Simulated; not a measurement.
Question: Cm IV, configuration [Xe] 4f14 5d9 5f8 6s2 6p6 (not the ground configuration). Calculated with a radial shooting solver on a logarithmic mesh with Libxc functionals: scalar-relativistic Kohn-Sham, BLYP, spin-polarised, spherical densities, finite nucleus; open shells are filled with parallel spins first (spin-orbit coupling, left out, can overturn this in heavy ions); Fermi nuclear charge, rms radius 5.8153 fm. Some entries of the table are withheld. Estimate them.

orbital,occ.,eigenvalue (eV),<r> (bohr),<1/r> (bohr^-1)
1s up,1,-128742.0,0.01280,132.6
1s down,1,-128742.0,0.01280,132.6
2s up,1,-24501.08,0.05371,31.29
2s down,1,-24500.82,0.05371,31.29
2p up,3,-20057.51,0.05064,25.51
2p down,3,-20057.29,0.05064,25.51
3s up,1,-6294.577,0.1387,11.49
3s down,1,-6293.711,0.1387,11.49
3p up,3,-5073.072,0.1439,9.880
3p down,3,-5072.159,0.1439,9.881
3d up,5,-4078.869,0.1312,9.119
3d down,5,-4078.060,0.1311,9.120
4s up,1,-1666.521,0.2989,5.030
4s down,1,-1665.806,0.2989,5.029
4p up,3,-1267.952,0.3237,4.377
4p down,3,-1267.338,0.3237,4.376
4d up,5,-889.9085,0.3351,3.952
4d down,5,-889.2153,0.3350,3.952
4f up,7,-498.0251,0.3275,3.614
4f down,7,-497.0460,0.3273,3.614
5s up,1,-401.4593,0.6133,2.303
5s down,1,-398.1501,0.6116,2.312
5p up,3,-275.4511,0.6917,1.976
5p down,3,-271.3640,0.6899,1.983
5d up,5,(1),0.8019,1.656
5d down,4,(2),0.8009,1.661
6s up,1,-81.7907,1.329,0.9979
6s down,1,-78.3682,1.344,0.9838
6p up,3,-50.7964,1.633,0.7921
6p down,3,-48.4092,1.665,0.7743
5f up,7,-33.2799,1.165,(3)
5f down,1,-29.2179,1.207,(4)

Answer: 
(1) 5d up eigenvalue (eV): -148.7714
(2) 5d down eigenvalue (eV): -144.1831
(3) 5f up <1/r> (bohr^-1): 1.133
(4) 5f down <1/r> (bohr^-1): 1.105

Time and hardware: the run behind this needed 0.27 s (wall time) on one thread (processor not recorded).
